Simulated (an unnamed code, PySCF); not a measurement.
C2H8N2Si2, SMILES N[Si@H]1[C@@H](N=C1)[SiH3]. Atoms are numbered in the order given.

```xyz
14

N      2.3612    -1.0385     0.6443
Si     0.9842    -0.5758    -0.2619
C      0.8424     1.0175    -1.2731
N     -0.1710     1.4827    -0.6311
C     -0.4212     0.5053     0.4629
Si    -2.2033    -0.1152     0.4879
H      2.7748    -1.9590     0.5793
H      2.9023    -0.4032     1.2165
H      0.5498    -1.8152    -0.9769
H      1.2411     1.5487    -2.1500
H     -0.2061     0.9652     1.4437
H     -2.3414    -1.1378     1.5723
H     -3.1774     0.9894     0.7407
H     -2.5330    -0.7601    -0.8202
```

Geometry optimised at PBE0-D3(BJ)/def2-SVP. The structure was generated by enumeration; whether it is a known compound was not checked. The values are those of a single conformer.

Vertical ionisation energy (IE) and electron affinity (EA) in eV. Rows of orbital energies are one-electron estimates. Where ΔSCF, EOM or ADC give a negative EA the extra electron is unbound and the value depends on the basis.

| level | IE | EA |
|---|---|---|
| −ε(HOMO), −ε(LUMO), HF/def2-TZVP (PySCF) | 10.21 | -2.66 |
| −ε(HOMO), −ε(LUMO), PBE/def2-TZVP (PySCF) | 5.52 | 2.01 |
| ΔSCF, CAM-B3LYP/def2-SVPD (unnamed code), final states of multiplicity 2 and 2 | 8.94 | -0.74 |
| ΔSCF, PBE/def2-SVPD (unnamed code), final states of multiplicity 2 and 2 | 8.60 | -0.43 |

**Question.** What vertical singlet–triplet gap does ΔSCF give with CAM-B3LYP/def2-SVPD (unnamed code) and with PBE/def2-SVPD (unnamed code)? (An estimate is asked for; the answer gives what the named calculation found.)

**Answer.** 3.36 and 3.19 eV (triplet above singlet where positive).
